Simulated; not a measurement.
The numbers below are computed, except where a source is named.
Po III, 82 electrons, occupied as [Hg] 6p2.

Code: a radial shooting solver on a logarithmic mesh with Libxc functionals. Model: Dirac Kohn-Sham, BLYP, spin-unpolarised, spherical densities, finite nucleus; open shells fill j = l - 1/2 first; Fermi nuclear charge, rms radius 5.5628 fm.

Energy parts (eV):
| part | energy |
|---|---|
| total | -605199.78 |
| kinetic | 710167.33 |
| electron-nucleus | -1534841.07 |
| Hartree | 230566.26 |
| exchange-correlation | -11092.30 |

Orbitals (lengths in bohr, moments of r in powers of bohr; <r^-3> diverges for s and p1/2; r(90%) holds 90 % of the orbital's charge):
| orbital | occ. | eigenvalue (eV) | <1/r> | r(90%) | <r^-3> | <r> | small-component weight |
|---|---|---|---|---|---|---|---|
| 1s1/2 | 2 | -93060.45 | 105.1 | 0.0285 | - | 0.01554 | 1.03e-01 |
| 2s1/2 | 2 | -16795.89 | 26.12 | 0.102 | - | 0.06468 | 2.39e-02 |
| 2p1/2 | 2 | -16154.58 | 26.08 | 0.0887 | - | 0.05291 | 2.40e-02 |
| 2p3/2 | 4 | -13697.82 | 20.52 | 0.101 | 25480 | 0.06208 | 2.10e-02 |
| 3s1/2 | 2 | -4088.559 | 9.568 | 0.248 | - | 0.1681 | 8.09e-03 |
| 3p1/2 | 2 | -3796.352 | 9.483 | 0.239 | - | 0.1587 | 8.04e-03 |
| 3p3/2 | 4 | -3244.422 | 8.026 | 0.263 | 6077 | 0.1754 | 7.15e-03 |
| 3d3/2 | 4 | -2763.751 | 7.927 | 0.237 | 1070 | 0.1521 | 7.04e-03 |
| 3d5/2 | 6 | -2647.176 | 7.608 | 0.243 | 863.8 | 0.1571 | 6.81e-03 |
| 4s1/2 | 2 | -963.5386 | 4.074 | 0.531 | - | 0.3700 | 2.82e-03 |
| 4p1/2 | 2 | -835.5324 | 3.966 | 0.538 | - | 0.3704 | 2.72e-03 |
| 4p3/2 | 4 | -698.5702 | 3.462 | 0.587 | 1516 | 0.4053 | 2.38e-03 |
| 4d3/2 | 4 | -489.8892 | 3.269 | 0.607 | 244.1 | 0.4079 | 2.17e-03 |
| 4d5/2 | 6 | -464.3320 | 3.157 | 0.623 | 192.3 | 0.4190 | 2.09e-03 |
| 4f5/2 | 6 | -192.8941 | 2.836 | 0.673 | 43.53 | 0.4261 | 1.73e-03 |
| 5s1/2 | 2 | -188.2372 | 1.720 | 1.15 | - | 0.8099 | 7.91e-04 |
| 4f7/2 | 8 | -186.9150 | 2.794 | 0.682 | 41.15 | 0.4322 | 1.70e-03 |
| 5p1/2 | 2 | -143.0805 | 1.601 | 1.23 | - | 0.8590 | 7.02e-04 |
| 5p3/2 | 4 | -115.8684 | 1.415 | 1.36 | 297.5 | 0.9467 | 5.92e-04 |
| 5d3/2 | 4 | -52.1303 | 1.146 | 1.72 | 33.86 | 1.150 | 4.03e-04 |
| 5d5/2 | 6 | -48.6704 | 1.104 | 1.78 | 26.04 | 1.189 | 3.79e-04 |
| 6s1/2 | 2 | -33.0453 | 0.6513 | 2.86 | - | 1.987 | 1.44e-04 |
| 6p1/2 | 2 | -22.8455 | 0.5499 | 3.39 | - | 2.325 | 1.03e-04 |
| 6p3/2 | 0 | -19.7246 | 0.4877 | 3.77 | 33.50 | 2.589 | 8.29e-05 |

The highest occupied level is 6p1/2 at -22.846 eV. Summed over all electrons, <r^2> = 51.07 bohr^2, which gives a Langevin (diamagnetic) susceptibility term of -40.4 x 10^-6 cm^3/mol.

Timing: the run behind this needed 0.2 s of wall time on one thread (processor not recorded).
